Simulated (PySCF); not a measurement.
## Broadened absorption spectrum of C2H11GeNSi

Compound: C2H11GeNSi.
SMILES: `C([SiH2][NH][GeH3])C`

Level of theory: TDDFT PBE0/def2-SVPD, vertical, gas phase, core orbitals frozen in the response in PySCF. Isolated species at its PBE0-D3(BJ)/def2-SVP geometry (one conformer only). The PBE0/def2-SVPD calculation is non-relativistic and has no spin–orbit coupling, an omission that weighs most on germanium. Torsions of this conformer, `[CH3:1][CH2:2][SiH2:3][NH:4][GeH3:5]`: C1–C2–Si3–N4 180°, C2–Si3–N4–Ge5 -27°.

Broadening: Gaussians 0.4 eV wide at half height, area fixed by f = 4.319×10⁻⁹ ∫ε dν̃. The width is an assumption, not a result. The curve ends short of the highest state used, and states not computed would add to its high-energy end.

```tsv
E (eV)	ε (L mol⁻¹ cm⁻¹)
5.24	1
5.28	2
5.32	4
5.36	8
5.40	14
5.44	26
5.47	38
5.51	61
5.55	94
5.59	136
5.63	187
5.67	243
5.71	301
5.75	354
5.79	398
5.83	432
5.87	458
5.91	483
5.95	515
5.99	565
6.03	639
6.07	737
6.11	852
6.15	970
6.19	1069
6.23	1132
6.27	1142
6.31	1097
6.35	999
6.39	862
6.43	707
6.47	552
6.51	414
6.55	306
6.59	234
6.63	202
6.67	208
6.71	250
6.74	304
6.78	402
6.82	524
6.86	664
6.90	819
6.94	986
6.98	1166
7.02	1366
7.06	1593
7.10	1852
7.14	2142
7.18	2450
7.22	2755
7.26	3027
7.30	3240
7.34	3376
7.38	3430
7.42	3412
```

Task: Locate the maxima and give the states behind the curve.

Result: 198 nm (6.26 eV), ε about 1100, made up of S2 (98%); 168 nm (7.39 eV), ε about 3400, made up of S5 (13%), S6 (63%) and S8 (15%) (ε in L mol⁻¹ cm⁻¹; maxima over ε = 5, shares over 10%). The states used: S1 5.84 eV (f 0.0058); S2 6.26 eV (f 0.017); S3 6.95 eV (f 0.0064); S4 7.06 eV (f 0.0067); S5 7.30 eV (f 0.0078); S6 7.34 eV (f 0.033); S7 7.42 eV (f 0.0006); S8 7.63 eV (f 0.021); S9 7.65 eV (f 0.0094); S10 8.02 eV (f 0.0019).

Task: Coming from long wavelengths, where does ε first pass 100 L mol⁻¹ cm⁻¹?

Result: At about 223 nm (5.56 eV), 0.28 eV below S1.

Task: Does any computed singlet lie in the visible range?

Result: No computed singlet lies in the visible range (380 to 750 nm); the lowest, at 212 nm, stands 2.57 eV above its violet end (3.26 eV).

Task: On this curve, what absorbance would a 10⁻⁴ mol/L sample give at 193 nm over a 1 cm path?

Result: 193 nm is 6.424 eV, where ε is about 730 L mol⁻¹ cm⁻¹, so A = ε c l ≈ 0.073 (Beer–Lambert, with the gas-phase spectrum and the assumed width).

The vertical ionisation energy (ΔSCF) is 8.93 eV, 0.91 eV above S10.

Without π bonds the low states are Rydberg-like; a valence basis with one diffuse set may place them up to an eV too high.

Cost: the TDDFT PBE0/def2-SVPD run behind this (16 atoms in its input) took 83 s (wall time) on one thread of Arm Neoverse V2, with a peak memory of 0.98 GiB. The host was shared with other jobs, which can slow a run.
